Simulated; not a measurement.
Values are calculated unless marked as measured or tabulated.
Species: In III. Configuration: [Kr] 4d10 5s1.

Level of theory: non-relativistic Kohn-Sham, TASK exchange with Perdew-Wang LDA correlation, spin-polarised, spherical densities, point nucleus; open shells are filled with parallel spins first (spin-orbit coupling, left out, can overturn this in heavy ions); meta-GGA in the generalised Kohn-Sham scheme; relativity is left out, which matters for an element this heavy (a radial shooting solver on a logarithmic mesh with Libxc functionals).

Energy parts (eV):
| part | energy |
|---|---|
| total | -156206.947 |
| kinetic | 156117.013 |
| electron-nucleus | -370834.499 |
| Hartree | 62716.751 |
| exchange-correlation | -4206.212 |

Orbitals (lengths in bohr, moments of r in powers of bohr; <r^-3> diverges for s and p1/2; r(max) is where P^2 peaks; r(90%) holds 90 % of the orbital's charge):
orbital  occ.  eigenvalue (eV)  r(90%)     <r^2>   r(max)  <r^-3>
1s up       1        -26865.24  0.0553  0.001293  0.02056       -
1s down     1        -26865.19  0.0553  0.001293  0.02056       -
2s down     1        -3969.066   0.207   0.02125   0.1140       -
2s up       1        -3969.043   0.207   0.02125   0.1140       -
2p down     3        -3706.071   0.186   0.01602  0.08929    3796
2p up       3        -3706.064   0.186   0.01602  0.08929    3796
3s up       1        -771.1150   0.531    0.1495   0.3280       -
3s down     1        -771.0898   0.531    0.1495   0.3280       -
3p up       3        -663.1863   0.530    0.1444   0.3144   689.1
3p down     3        -663.1623   0.530    0.1444   0.3144   689.1
3d up       5        -462.7931   0.511    0.1249   0.2588   108.5
3d down     5        -462.7838   0.511    0.1249   0.2588   108.5
4s up       1        -132.8074    1.28    0.8872   0.7991       -
4s down     1        -132.7989    1.28    0.8855   0.7994       -
4p up       3         -97.1367    1.39     1.014   0.8302   118.6
4p down     3         -97.1157    1.38     1.008   0.8304   118.8
4d up       5         -38.4397    1.81     1.600   0.9271   12.51
4d down     5         -38.0930    1.75     1.519   0.9253   12.84
5s up       1         -23.5901    3.46     6.408    2.122       -

The highest occupied level is 5s up at -23.590 eV. Summed over all electrons, <r^2> = 32.40 bohr^2, which gives a Langevin (diamagnetic) susceptibility term of -25.7 x 10^-6 cm^3/mol. The density falls to 0.001 e/bohr^3 at r = 3.59 bohr. The spin density at the nucleus is 18.39 e/bohr^3 (1s 0.12, 2s 0.07, 3s -0.03, 4s 0.05, 5s 18.17). For comparison, the ionisation energy in NIST's Atomic Spectra Database is 28.044 eV (measured). In exact Kohn-Sham theory the highest level is minus the ionisation energy, but local and semilocal functionals leave it too shallow, through self-interaction and a potential that decays too fast; potentials with the right tail come closer. Virial ratio -V/T = 2.00058. Spin moment in Bohr magnetons: 1. The electron density at the nucleus is 8.261e+04 e/bohr^3.

Empty levels of this run are not shown, since the potential may be unsettled where no density lies.

Cost: the run behind this took 0.16 s of wall time on one thread (processor not recorded).
